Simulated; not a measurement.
`FCC=[Se]`. The species carries charge 0 and has multiplicity 1.

Z-matrix (Å, degrees):
```
C
C 1 1.480
F 1 1.362 2 114.1
H 1 1.100 2 108.9 3 121.8
H 1 1.100 2 108.9 3 -121.8
Se 2 1.745 1 127.2 3 0.0
H 2 1.091 1 112.7 3 180.0
```

List the harmonic frequencies (cm⁻¹, unscaled) at PBE0-D4/def2-TZVP. (An estimate is asked.)

Computed: 173, 193, 593, 697, 783, 991, 1025, 1184, 1259, 1334, 1394, 1451, 3004, 3037, 3120.

Is this a minimum?

Yes, all 15 modes are real.

Give the ideal-gas thermochemistry at 298.15 K and 1 bar (rigid rotor, harmonic oscillator; point group Cs, symmetry number 1).

Zero-point energy 121.1 kJ/mol; H(298) − E = 135.3 kJ/mol; entropy 302.1 J/(mol·K), of which translation 169.1, rotation 108.3, vibration 24.7; G(298) − E = 45.3 kJ/mol.

And at 400, 500, 600, 800 and 1000 K?


```
T (K)  H − E (kJ/mol)  S (J/mol/K)  G − E (kJ/mol)
  400           142.7        323.3            13.4
  500           151.2        342.2           -19.9
  600           160.8        359.6           -55.0
  800           182.2        390.4          -130.1
 1000           206.1        416.9          -210.9
```

Rotational constants (cm⁻¹)?

0.4809, 0.08052, 0.06988.

Wall-clock times of runs on this molecule (7 atoms): PBE0-D4/def2-TZVP relaxation, 22 s; PBE0-D4/def2-TZVP vibrational analysis, 1.8 min. They ran on 2 threads of Arm Neoverse V1. The hosts were shared, and the program was a development build.
